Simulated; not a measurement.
System: BiF, net charge 0, triplet state. SMILES: [Bi][F]
Geometry from a B3LYP-D3(BJ)/def2-TZVP optimisation:
```xyz
2

Bi     0.0000     0.0000    -0.1997
F      0.0000     0.0000     1.8414
```
Charge 0, spin multiplicity 3.

Property: vertical electron affinity (to the doublet state of charge -1; a negative value means that the extra electron is unbound and the number depends on the basis; each state is the SCF solution reached for its spin), in eV. Correlated levels leave the core frozen; radicals and triplets are spin-unrestricted; no spin-orbit term is included. Frozen are the shells of the preceding noble gas and the d and f shells that filled before the atom's block. Past Kr the def2 sets carry scalar-relativistic core potentials. Anions need diffuse functions: plain sets have none, and the def2-D sets add few, on some elements no p functions. CBS(X,Y): correlation extrapolated as X^-3; Hartree-Fock from the larger set.

```json
[
 {"level": "SVWN5/def2-TZVPD", "program": "unnamed code", "vertical electron affinity (eV)": "1.20"},
 {"level": "CAM-B3LYP/def2-TZVPD", "program": "unnamed code", "vertical electron affinity (eV)": "1.10"},
 {"level": "wB97M-V/def2-TZVPD", "program": "unnamed code", "vertical electron affinity (eV)": "1.01"},
 {"level": "CCSD/def2-TZVPPD", "program": "unnamed code", "vertical electron affinity (eV)": "0.80"},
 {"level": "CCSD(T)/def2-SVPD", "program": "unnamed code", "vertical electron affinity (eV)": "0.44"},
 {"level": "CCSD(T)/CBS(def2-TZVPPD,def2-QZVPPD)", "program": "unnamed code", "vertical electron affinity (eV)": "1.01"}
]
```
